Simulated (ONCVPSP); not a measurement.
**PBE ONCV dataset for thallium (Tl), scalar-relativistic all-electron reference.**

ONCVPSP 4.0.1 was run on this input:

```
# ATOM AND REFERENCE CONFIGURATION
# atsym  z   nc   nv     iexc    psfile
  Tl 81.00   10    5        4      upf
#
#   n    l    f
    1    0    2.00
    2    0    2.00
    2    1    6.00
    3    0    2.00
    3    1    6.00
    3    2   10.00
    4    0    2.00
    4    1    6.00
    4    2   10.00
    4    3   14.00
    5    0    2.00
    5    1    6.00
    5    2   10.00
    6    0    2.00
    6    1    1.00
#
# PSEUDOPOTENTIAL AND OPTIMIZATION
# lmax
    2
#
#   l,   rc,      ep,       ncon, nbas, qcut
    0    1.40    0.00    3    6    8.60
    1    1.30    0.00    3    6   13.10
    2    2.10    0.00    4    8    6.20
#
# LOCAL POTENTIAL
# lloc, lpopt,  rc(5),   dvloc0
    4    3    0.95    0.00
#
# VANDERBILT-KLEINMAN-BYLANDER PROJECTORs
# l, nproj, debl
    0    2    0.60
    1    3    1.30
    2    3    1.40
#
# MODEL CORE CHARGE
# icmod, fcfact, rcfact
    0    0.00    0.00
#
# LOG DERIVATIVE ANALYSIS
# epsh1, epsh2, depsh
   -6.00    5.00    0.04
#
# OUTPUT GRID
# rlmax, drl
    6.00    0.01
#
# TEST CONFIGURATIONS
# ncnf
    4
# nvcnf
#   n    l    f
    5
    5    0    2.00
    5    1    6.00
    5    2   10.00
    6    0    2.00
    6    1    0.00
#
    5
    5    0    2.00
    5    1    6.00
    5    2   10.00
    6    0    1.00
    6    1    0.00
#
    5
    5    0    2.00
    5    1    6.00
    5    2   10.00
    6    0    0.00
    6    1    0.00
#
    5
    5    0    2.00
    5    1    6.00
    5    2    9.00
    6    0    2.00
    6    1    2.00
#
```

Command:

```bash
oncvpsp.x < Tl.dat > Tl.out
```

The program printed (shortened: citation, most of the input echo, consistency checks and plot data are left out):

```
ONCVPSP  (Optimized Norm-Conservinng Vanderbilt PSeudopotential)
scalar-relativistic version 4.0.1

#   n    l    f        energy (Ha)
    1    0    2.00    -3.1471668E+03
    2    0    2.00    -5.6033831E+02
    2    1    6.00    -4.8183772E+02
    3    0    2.00    -1.3374832E+02
    3    1    6.00    -1.1116036E+02
    3    2   10.00    -8.7788477E+01
    4    0    2.00    -2.9852210E+01
    4    1    6.00    -2.2449992E+01
    4    2   10.00    -1.3781815E+01
    4    3   14.00    -4.1903371E+00
    5    0    2.00    -4.8141927E+00
    5    1    6.00    -2.7965169E+00
    5    2   10.00    -5.6909593E-01
    6    0    2.00    -3.5081799E-01
    6    1    1.00    -8.7111997E-02

Reference configufation results
  iterations    24
  all-electron total energy (Ha)   -2.02459454D+04

Begin loop to  construct optimized pseudo wave functions
and semi-local pseudopoentials for all angular momenta

Calculating optimized projector #   1

 for l=   0

    Fraction of norm inside rc  0.953910
    Optimizing pswf for qcut=   8.59 a_B^-1,  ecut=  36.89 Ha
    Residual kinetic energy error=  1.38D-05 Ha

    Energy error per electron        Cutoff
         Ha          eV             Ha
         0.01000     0.27211       22.31
         0.00100     0.02721       28.14
         0.00010     0.00272       32.53
         0.00001     0.00027       53.90

Calculating optimized projector #   2

 for l=   0

    Fraction of norm inside rc  0.073559
    Optimizing pswf for qcut=   8.59 a_B^-1,  ecut=  36.89 Ha
    Residual kinetic energy error=  9.02D-06 Ha

    Energy error per electron        Cutoff
         Ha          eV             Ha
         0.01000     0.27211       19.70
         0.00100     0.02721       26.99
         0.00010     0.00272       32.32
         0.00001     0.00027       37.43

   Wellstate for l =  1  n =  7
     eigenvalue =   1.2129
     asymptotic potential =   1.7129
     half-point radius =  3.8625

Calculating optimized projector #   1

 for l=   1

    Fraction of norm inside rc  0.823976
    Optimizing pswf for qcut=  13.11 a_B^-1,  ecut=  85.88 Ha
    Residual kinetic energy error=  1.29D-07 Ha

    Energy error per electron        Cutoff
         Ha          eV             Ha
         0.01000     0.27211       38.36
         0.00100     0.02721       48.54
         0.00010     0.00272       56.31
         0.00001     0.00027       62.66

Calculating optimized projector #   2

 for l=   1

    Fraction of norm inside rc  0.022268
    Optimizing pswf for qcut=  13.11 a_B^-1,  ecut=  85.88 Ha
    Residual kinetic energy error=  5.52D-09 Ha

    Energy error per electron        Cutoff
         Ha          eV             Ha
         0.01000     0.27211       21.42
         0.00100     0.02721       38.89
         0.00010     0.00272       50.53
         0.00001     0.00027       59.72

Calculating optimized projector #   3

 for l=   1

    Fraction of norm inside rc  0.039053
    Optimizing pswf for qcut=  13.11 a_B^-1,  ecut=  85.88 Ha
    Residual kinetic energy error=  5.55D-09 Ha

    Energy error per electron        Cutoff
         Ha          eV             Ha
         0.01000     0.27211       30.32
         0.00100     0.02721       44.39
         0.00010     0.00272       55.19
         0.00001     0.00027       63.94

   Wellstate for l =  2  n =  7
     eigenvalue =   0.8309
     asymptotic potential =   1.3309
     half-point radius =  6.1140

   Wellstate for l =  2  n =  7
     eigenvalue =   2.2309
     asymptotic potential =   2.7309
     half-point radius =  3.6243

Calculating optimized projector #   1

 for l=   2

    Fraction of norm inside rc  0.893889
    Optimizing pswf for qcut=   6.20 a_B^-1,  ecut=  19.19 Ha
    Residual kinetic energy error=  1.33D-04 Ha

    Energy error per electron        Cutoff
         Ha          eV             Ha
         0.01000     0.27211       14.07
         0.00100     0.02721       16.83
         0.00010     0.00272       20.83
         0.00001     0.00027       51.71

Calculating optimized projector #   2

 for l=   2

    Fraction of norm inside rc  0.068609
    Optimizing pswf for qcut=   6.20 a_B^-1,  ecut=  19.19 Ha
    Residual kinetic energy error=  8.44D-05 Ha

    Energy error per electron        Cutoff
         Ha          eV             Ha
         0.01000     0.27211       12.44
         0.00100     0.02721       16.01
         0.00010     0.00272       19.30
         0.00001     0.00027       35.81

Calculating optimized projector #   3

 for l=   2

    Fraction of norm inside rc  0.202725
    Optimizing pswf for qcut=   6.20 a_B^-1,  ecut=  19.19 Ha
    Residual kinetic energy error=  6.69D-04 Ha

    Energy error per electron        Cutoff
         Ha          eV             Ha
         0.01000     0.27211       15.43
         0.00100     0.02721       18.70
         0.00010     0.00272       25.34
         0.00001     0.00027       44.40

Construct Vanderbilt / Kleinmman-Bylander projectors

B matrix Hermiticity error, ll=   0
   1   2    9.7977E-04

  Orthonormal projector coefficients  1.7473E+01  3.1446E+00

B matrix Hermiticity error, ll=   1
   1   2    3.2324E-04
   1   3   -6.7098E-04
   2   3    4.9724E-05

  Orthonormal projector coefficients  1.9088E+01  2.7867E+00  7.4598E-01

B matrix Hermiticity error, ll=   2
   1   2   -1.3730E-04
   1   3   -3.8332E-04
   2   3   -8.3993E-05

  Orthonormal projector coefficients  6.8732E+00 -1.7794E+00 -1.5012E+00

Pseudoatom total energy -171.568185

Diagnostic tests using Vanderbilt-Kleinman-Bylander pseudopotentials
  1 or more projectors used as specified by nproj input data

   l    rcore       rmatch      e in        delta e   norm test  slope test

   0   1.4044983   1.4471420  -4.8141927   0.0000158   1.0003277   1.0003114
   0   1.4044983   1.4471420  -0.3508180   0.0000155   1.0000836   1.0000538

   1   1.3072103   1.3469000  -2.7965169  -0.0000169   1.0002581   1.0002809
   1   1.3072103   1.3469000  -0.0871120   0.0000072   1.0001327   1.0001073
   1   1.3072103   1.3469000   1.2128880   0.0000920   1.0006466   1.0006466

   2   2.1095213   2.1735710  -0.5690959  -0.0000030   1.0001409   1.0001473
   2   2.1095213   2.1735710   0.8309041   0.0000098   1.0002505   1.0002505
   2   2.1095213   2.1735710   2.2309041   0.0000325   1.0002388   1.0002388

 Testing for bound ghosts
   n   l    E NL Schr. Eq   E Basis Diag.   E Cutoff

   1   0       -4.814177       -4.814173     65.42
   2   0       -0.350803       -0.293375     65.42

   2   1       -2.796534       -2.796507    130.70
   3   1       -0.087105        0.174721    130.70

   3   2       -0.569099       -0.569065     99.89

 Testing for highly-localized positive-energy ghosts
       l    <radius>/rc     E Basis Diag.   E Cutoff

       0        0.631709        6.925503     65.42  WARNING - GHOST(+)

Test configuration 0

   n   l     f        eae           eps        diff
   1   0  2.0000-3147.16675197
   2   0  2.0000 -560.33830978
   2   1  6.0000 -481.83771902
   3   0  2.0000 -133.74832276
   3   1  6.0000 -111.16036230
   3   2 10.0000  -87.78847694
   4   0  2.0000  -29.85220981
   4   1  6.0000  -22.44999218
   4   2 10.0000  -13.78181525
   4   3 14.0000   -4.19033711
   5   0  2.0000   -4.81419271   -4.81417687    1.58D-05
   5   1  6.0000   -2.79651690   -2.79653384   -1.69D-05
   5   2 10.0000   -0.56909593   -0.56909889   -2.96D-06
   6   0  2.0000   -0.35081799   -0.35080252    1.55D-05
   6   1  1.0000   -0.08711200   -0.08710481    7.18D-06

    Total energies and differences
      AE_ref= -2.02459454D+04  AE_tst= -2.02459454D+04  dif=  0.00D+00
      PS_ref= -1.71568185D+02  PS_tst= -1.71568185D+02  dif=  1.99D-13
      PSP excitation error= -1.99D-13

Test configuration 1

   n   l     f        eae           eps        diff
   1   0  2.0000-3147.43528570
   2   0  2.0000 -560.60588505
   2   1  6.0000 -482.10536992
   3   0  2.0000 -134.01579520
   3   1  6.0000 -111.42784467
   3   2 10.0000  -88.05590087
   4   0  2.0000  -30.11968699
   4   1  6.0000  -22.71747031
   4   2 10.0000  -14.04927118
   4   3 14.0000   -4.45778222
   5   0  2.0000   -5.08175107   -5.08206731   -3.16D-04
   5   1  6.0000   -3.06448956   -3.06460037   -1.11D-04
   5   2 10.0000   -0.83623368   -0.83635926   -1.26D-04
   6   0  2.0000   -0.59935124   -0.59932556    2.57D-05

    Total energies and differences
      AE_ref= -2.02459454D+04  AE_tst= -2.02457555D+04  dif=  1.90D-01
      PS_ref= -1.71568185D+02  PS_tst= -1.71378222D+02  dif=  1.90D-01
      PSP excitation error= -7.65D-05

Test configuration 2

   n   l     f        eae           eps        diff
   1   0  2.0000-3147.82865530
   2   0  2.0000 -560.99584241
   2   1  6.0000 -482.49539932
   3   0  2.0000 -134.40598825
   3   1  6.0000 -111.81804434
   3   2 10.0000  -88.44588279
   4   0  2.0000  -30.51004359
   4   1  6.0000  -23.10776652
   4   2 10.0000  -14.43941547
   4   3 14.0000   -4.84785571
   5   0  2.0000   -5.47169460   -5.47392623   -2.23D-03
   5   1  6.0000   -3.45463327   -3.45586183   -1.23D-03
   5   2 10.0000   -1.21852848   -1.21905336   -5.25D-04
   6   0  1.0000   -0.93243611   -0.93254199   -1.06D-04

    Total energies and differences
      AE_ref= -2.02459454D+04  AE_tst= -2.02449918D+04  dif=  9.54D-01
      PS_ref= -1.71568185D+02  PS_tst= -1.70614269D+02  dif=  9.54D-01
      PSP excitation error= -3.75D-04

Test configuration 3

psatom: WARNING lschvkbb convergence error n,l,iter=   3   1   4
ea(ii),et,emin,emax -9.463932E-02 -1.041033E-01 -1.041033E-01 -1.041033E-01
run_config: WARNING for fully non-local PS atom, stg. 1
 WARNING no output for configuration 4

Test configuration 4

   n   l     f        eae           eps        diff
   1   0  2.0000-3147.37688756
   2   0  2.0000 -560.55374129
   2   1  6.0000 -482.05299195
   3   0  2.0000 -133.96145234
   3   1  6.0000 -111.37344996
   3   2 10.0000  -88.00224015
   4   0  2.0000  -30.06333501
   4   1  6.0000  -22.66097098
   4   2 10.0000  -13.99278867
   4   3 14.0000   -4.40072636
   5   0  2.0000   -5.01490275   -5.01113324    3.77D-03
   5   1  6.0000   -2.98757162   -2.98533635    2.24D-03
   5   2  9.0000   -0.72736380   -0.72479185    2.57D-03
   6   0  2.0000   -0.42937381   -0.42947582   -1.02D-04
   6   1  2.0000   -0.12817220   -0.12822520   -5.30D-05

    Total energies and differences
      AE_ref= -2.02459454D+04  AE_tst= -2.02454046D+04  dif=  5.41D-01
      PS_ref= -1.71568185D+02  PS_tst= -1.71028534D+02  dif=  5.40D-01
      PSP excitation error=  1.13D-03
```

The run took about 4.5 s on one core of a shared server CPU.
